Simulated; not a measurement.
Neutral copernicium inside a hard spherical wall (all orbitals vanish at R), configuration held at [Rn] 5f14 6d10 7s2 and not refilled when levels cross. All-electron calculation, scalar-relativistic Kohn-Sham, PBE, spin-unpolarised, spherical densities, point nucleus. Program: a radial shooting solver on a logarithmic mesh with Libxc functionals. Eigenvalues in eV, with the zero of energy where the potential of the charges vanishes at infinity; a dash marks a level that is unbound or too diffuse for the functional's potential to be trusted. A positive occupied level is held by the wall or, in an anion where self-interaction has pushed it up, behind a barrier. The pressure on the wall is -dE/dV.

| R (bohr) | E (hartree) | kinetic (hartree) | e(5f) | e(6p) | e(7s) | e(6d) | e(7p, empty) | e(7d, empty) | pressure (GPa) |
|---|---|---|---|---|---|---|---|---|---|
| free | -47070.1458 | 63574.967 | -72.361 | -61.017 | -9.443 | -8.016 | - | - | 0 |
| 15 | -47070.1458 | 63574.968 | -72.361 | -61.017 | -9.443 | -8.016 | -0.815 | - | < 0.0001 |
| 10 | -47070.1458 | 63574.967 | -72.359 | -61.015 | -9.441 | -8.014 | -0.691 | 3.108 | 0.000770 |
| 7 | -47070.1432 | 63574.999 | -72.233 | -60.893 | -9.337 | -7.903 | 0.099 | 6.737 | 0.201 |
| 6 | -47070.1327 | 63575.097 | -71.901 | -60.572 | -9.054 | -7.615 | 1.117 | 9.935 | 1.37 |
| 5 | -47070.0791 | 63575.509 | -70.771 | -59.500 | -8.050 | -6.653 | 3.637 | 16.252 | 10.3 |
| 3.5 | -47069.2637 | 63580.130 | -62.455 | -52.001 | 0.607 | 0.459 | 19.722 | 46.185 | 308 |
| 2 | -47049.2443 | 63666.813 | -2.597 | 1.072 | 109.44 | 66.521 | 178.43 | 255.26 | 31300 |

Run times: 8 timed runs behind this took 0.19 to 0.22 s of wall time each (median 0.21 s), on one thread (processor not recorded).
